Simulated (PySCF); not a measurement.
²⁹Si chemical shifts

Method: shielding tensors at PBE0/pcSseg-1 (GIAO), structure optimised with GFN2-xTB, in PySCF 2.14.0 with density-fitted response routines (a single conformation, in vacuum, no relativistic terms, fast rotation and ring inversion assumed for equivalent nuclei).

Shieldings were converted by a linear fit to measured shifts: ²⁹Si (scatter 8.9 ppm rms, 25.8 ppm with the 6 outliers that the fit left out vs TMS, solution or neat liquid). A few per cent of atoms miss by over 2 rms, more outside the fitted compound classes.

Give the ²⁹Si shifts of `[SiH3]S[SiH2]/C=C\c1cccs1`, `C/C=C/S[SiH2]O[SiH3]`, `[SiH3][Si]1([SiH3])[SiH2]CCO[SiH2]1`, `C=COC[SiH2]S[SiH3]`, `OCC[SiH]1[SiH2][SiH2][SiH2][SiH2]1`, `C=C[C@@H]1C[C@@]12C[C@H]2S[SiH3]`.

Results:


```csv
compound,environment,δ (ppm)
[SiH3:1][S:2][SiH2:3]/[CH:4]=[CH:5]\[c:6]1[cH:7][cH:8][cH:9][s:10]1,"Si3: silicon bonded to C, S, 2 H",-39.6
[SiH3:1][S:2][SiH2:3]/[CH:4]=[CH:5]\[c:6]1[cH:7][cH:8][cH:9][s:10]1,"Si1: silicon bonded to S, 3 H",-54.4
[CH3:1]/[CH:2]=[CH:3]/[S:4][SiH2:5][O:6][SiH3:7],"Si5: silicon bonded to O, S, 2 H",-31.9
[CH3:1]/[CH:2]=[CH:3]/[S:4][SiH2:5][O:6][SiH3:7],"Si7: silicon bonded to O, 3 H",-40.0
[SiH3:1][Si:2]1([SiH3:3])[SiH2:4][CH2:5][CH2:6][O:7][SiH2:8]1,"Si8: silicon bonded to O, Si, 2 H, in a 6-membered ring",-25.2
[SiH3:1][Si:2]1([SiH3:3])[SiH2:4][CH2:5][CH2:6][O:7][SiH2:8]1,"Si4: silicon bonded to C, Si, 2 H, in a 6-membered ring",-65.0
[SiH3:1][Si:2]1([SiH3:3])[SiH2:4][CH2:5][CH2:6][O:7][SiH2:8]1,"Si1/3: silicon bonded to Si, 3 H (×2)",-98.2
[SiH3:1][Si:2]1([SiH3:3])[SiH2:4][CH2:5][CH2:6][O:7][SiH2:8]1,"Si2: silicon bonded to 4 Si, in a 6-membered ring",-149.6
[CH2:1]=[CH:2][O:3][CH2:4][SiH2:5][S:6][SiH3:7],"Si5: silicon bonded to C, S, 2 H",-33.0
[CH2:1]=[CH:2][O:3][CH2:4][SiH2:5][S:6][SiH3:7],"Si7: silicon bonded to S, 3 H",-52.2
[OH:1][CH2:2][CH2:3][SiH:4]1[SiH2:5][SiH2:6][SiH2:7][SiH2:8]1,"Si4: silicon bonded to C, 2 Si, H, in a 5-membered ring",-62.5
[OH:1][CH2:2][CH2:3][SiH:4]1[SiH2:5][SiH2:6][SiH2:7][SiH2:8]1,"Si5/8: silicon bonded to 2 Si, 2 H, in a 5-membered ring (×2)",-102.4
[OH:1][CH2:2][CH2:3][SiH:4]1[SiH2:5][SiH2:6][SiH2:7][SiH2:8]1,"Si6/7: silicon bonded to 2 Si, 2 H, in a 5-membered ring (×2)",-103.0
C=C[C@@H]1C[C@@]12C[C@H]2S[SiH3],"silicon bonded to S, 3 H",-54.5
```

Time and hardware: 6 timed runs behind this (PBE0/pcSseg-1 NMR shielding; inputs of 17 to 22 atoms) took 47 to 88 s of wall time each (median 69 s), on one thread of Arm Neoverse V1 or Intel Xeon. The hosts were shared, so the times are rough.
